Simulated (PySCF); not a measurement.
Al2(mu-H)2(Br)4 (Al₂Br₄H₂), SMILES [Br][AlH][Br].[Br][AlH][Br] (of the two monomers; the molecule is their bridged dimer), neutral, multiplicity 1. Atoms are numbered in the order given.

```xyz
8

Al     0.0000     0.0000     1.2926
Al     0.0000     0.0000    -1.2926
H     -1.1761     0.0000     0.0000
Br     0.0000     2.0006     2.3251
Br     0.0000    -2.0006     2.3251
H      1.1761     0.0000     0.0000
Br     0.0000     2.0006    -2.3251
Br     0.0000    -2.0006    -2.3251
```

Geometry: PBE-D3(BJ)/def2-SVP. The isomer is the one that the SMILES or the coordinates give; other isomers of the formula were not compared.

The numbers are results of PySCF with ωB97X/def2-TZVP, not measurements.

Symmetry labels are those of the subgroup D2h that the program uses (full group D2h).

Computed valence orbital energies around the gap with their symmetry:
| orbital | symmetry | energy (eV) |
|---|---|---|
| HOMO−7 | B2g | -11.78 |
| HOMO−6 | B1u | -11.60 |
| HOMO−5 | Ag | -11.56 |
| HOMO−4 | B1g | -11.44 |
| HOMO−3 | B2u | -11.38 |
| HOMO−2 | Au | -11.37 |
| HOMO−1 | B3u | -11.21 |
| HOMO | B3g | -11.07 |
| LUMO | B1u | 0.04 |
| LUMO+1 | B2g | 0.84 |
| LUMO+2 | B2u | 1.12 |
| LUMO+3 | Ag | 1.44 |
